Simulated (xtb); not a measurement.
Intended: HClO, charge +1, doublet, geometry from GFN2-xTB (a state made from the parent by changing its charge; the spin is typed, not shown lowest), atoms displaced at random by about 0.06 Å a coordinate, GFN2-xTB (xtb 6.7.1).

The xtb input:
```
$ xtb mol.xyz --gfn 2 --chrg 1 --uhf 1 --opt --cycles 2 --json

# file mol.xyz
3

O     -0.03938660     0.99571090     0.04235711
H     -0.91531538     1.40177130    -0.02562717
Cl     0.00599737    -0.62005244     0.00173323
```

The log (banner, timings and long lists left out):

```
                  HL-Gap            0.2063588 Eh            5.6153 eV
             Fermi-level           -0.7007826 Eh          -19.0693 eV

     #   Z          covCN         q      C6AA      α(0)
     1   8 O        1.737    -0.053    15.179     5.261
     2   1 H        0.801     0.461     0.388     0.979
     3  17 Cl       0.939     0.593    83.161    13.951

 Mol. C6AA /au·bohr⁶  :        185.081006
 Mol. C8AA /au·bohr⁸  :       6148.257757
 Mol. α(0) /au        :         20.190559

Wiberg/Mayer (AO) data.
largest (>0.10) Wiberg bond orders for each atom

 ---------------------------------------------------------------------------
     #   Z sym  total        # sym  WBO       # sym  WBO       # sym  WBO
 ---------------------------------------------------------------------------
     1   8 O    2.308 --     3 Cl   1.532     2 H    0.776
     2   1 H    0.788 --     1 O    0.776
     3  17 Cl   1.543 --     1 O    1.532
 ---------------------------------------------------------------------------

Topologies differ in total number of bonds
Writing topology from bond orders to xtbtopo.mol

molecular dipole:
                 x           y           z       tot (Debye)
 q only:       -0.798       0.441      -0.025
   full:       -0.834      -0.090      -0.043       2.135
molecular quadrupole (traceless):
                xx          xy          yy          xz          yz          zz
 q only:       -0.521      -3.227       3.163       0.061      -0.108      -2.643
  q+dip:       -0.196      -4.234       2.990       0.074      -0.228      -2.794
   full:       -1.087      -4.177       3.560      -0.035      -0.216      -2.473

optimized geometry written to: xtbopt.xyz

           -------------------------------------------------
          | TOTAL ENERGY               -8.477103026136 Eh   |
          | GRADIENT NORM               0.004326680108 Eh/α |
          | HOMO-LUMO GAP               5.615308487468 eV   |
           -------------------------------------------------

normal termination of xtb
```

Task: Why isn't this the intended calculation, and what should change?

Result: --cycles 2 stops the optimiser early. The run doesn't converge: `*** FAILED TO CONVERGE GEOMETRY OPTIMIZATION IN 2 ITERATIONS ***`. Mend: leave the default.
```diff
-$ xtb mol.xyz --gfn 2 --chrg 1 --uhf 1 --opt --cycles 2 --json
+$ xtb mol.xyz --gfn 2 --chrg 1 --uhf 1 --opt --json
```
The mended run converges to -8.47712 Eh.
